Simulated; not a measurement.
Question: Sg, configuration [Rn] 5f14 6d4.5 7s1.5 (fractional occupations, a model configuration). Method: Dirac Kohn-Sham, PBE, spin-unpolarised, spherical densities, finite nucleus; open shells are shared between the two j in proportion to 2j + 1; Fermi nuclear charge, rms radius 5.97 fm (estimated from 0.836 A^(1/3) + 0.57 fm); computed with a radial shooting solver on a logarithmic mesh with Libxc functionals. Some entries of the table are withheld. Estimate them.

orbital,occ.,eigenvalue (eV),<r^2> (bohr^2),<r> (bohr)
1s1/2,2,-165115.6,0.0001705,0.01088
2s1/2,2,-32670.72,0.002446,0.04470
2p1/2,2,-31739.91,0.001613,(1)
2p3/2,4,-23769.19,0.002764,(2)
3s1/2,2,-8607.578,0.01601,0.1176
3p1/2,2,-8162.150,0.01410,0.1093
3p3/2,4,-6259.524,0.02008,0.1313
3d3/2,4,-5561.266,0.01479,0.1122
3d5/2,6,-5214.413,0.01633,0.1184
4s1/2,2,-2373.024,0.07237,0.2528
4p1/2,2,-2159.863,(3),0.2488
4p3/2,4,-1630.108,(4),0.2898
4d3/2,4,-1296.371,0.09162,0.2820
4d5/2,6,-1206.069,0.09888,0.2933
4f5/2,6,-766.7104,0.08676,0.2738
4f7/2,8,-740.7992,0.09001,0.2791
5s1/2,2,-574.2400,0.2874,0.5067
5p1/2,2,(5),0.3018,0.5181
5p3/2,4,(6),0.4067,0.6018
5d3/2,4,-204.0738,(7),0.6469
5d5/2,6,-183.0961,(8),0.6740
6s1/2,2,-89.2425,1.314,1.085
6p1/2,2,-59.5180,1.574,1.184
6p3/2,4,-34.5486,2.366,1.449
5f5/2,6,(9),0.8647,0.8534
5f7/2,8,(10),0.9172,0.8778
7s1/2,1.5,-6.7028,10.41,3.025
6d3/2,1.8,(11),6.174,2.264
6d5/2,2.7,(12),7.747,2.518

Answer: 
(1) 2p1/2 <r> (bohr): 0.03523
(2) 2p3/2 <r> (bohr): 0.04757
(3) 4p1/2 <r^2> (bohr^2): 0.07072
(4) 4p3/2 <r^2> (bohr^2): 0.09543
(5) 5p1/2 eigenvalue (eV): -482.4248
(6) 5p3/2 eigenvalue (eV): -338.0785
(7) 5d3/2 <r^2> (bohr^2): 0.4750
(8) 5d5/2 <r^2> (bohr^2): 0.5155
(9) 5f5/2 eigenvalue (eV): -30.7322
(10) 5f7/2 eigenvalue (eV): -27.0352
(11) 6d3/2 eigenvalue (eV): -4.2759
(12) 6d5/2 eigenvalue (eV): -2.9400

Timing: the run behind this needed 0.23 s of wall time on one thread (processor not recorded).
